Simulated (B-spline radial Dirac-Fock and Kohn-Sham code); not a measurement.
# Rf⁷⁺: non-radiative channels of the 4s vacancy

System: Rf⁷⁺, [Rn] 5f11 (tabulated as the ground configuration, which this calculation does not bear out).

These are calculated numbers from a B-spline atomic structure program; the model is independent-particle rates on relativistic LDA orbitals of the hole state (multipoles up to L = 3, Coulomb Auger matrix elements, transition energies from Dirac-Fock). Kinetic energies are configuration averages from the vacuum level; the two-hole energies are estimated from single-hole states.

```tsv
transition	kinetic energy (eV)	width (meV)	share (%)
N1-N2P1	10.58	239	1.9
N1-N2P2	46.12	216	1.7
N1-N2O6	63.91	1150	9.1
N1-N2O7	67.47	1260	10.0
N1-N2P3	74.50	283	2.2
N1-N3O2	88.13	952	7.5
N1-N3O3	217.3	626	4.9
N1-N4O1	331.3	352	2.8
N1-N3O4	356.8	492	3.9
N1-N3O5	376.6	609	4.8
N1-N5O1	413.5	482	3.8
N1-N4O2	425.8	133	1.1
N1-N3P1	484.1	160	1.3
N1-N5O2	507.3	182	1.4
N1-N3P2	519.4	183	1.4
N1-N3O7	541.1	177	1.4
N1-N3P3	548.1	122	1.0
N1-N6N6	–	185	1.5
N1-N6N7	–	338	2.7
N1-N7N7	–	302	2.4
N1-N6O1	–	423	3.3
N1-N7O1	–	543	4.3
N1-N6O3	–	333	2.6
N1-N7O3	–	320	2.5
```

A dash stands for an energy that rests on an unreliable hole state.

Coster-Kronig rates are the weakest part of this model and often come out 1.5 to 2.5 times too large. The listed channels hold 79 % of the non-radiative rate. Summed by principal shells, of 12.7 eV in all: NNO 72.4 %, NNP 13.0 %, NNN 9.0 %, NOO 4.6 %, NOP 0.9 %.
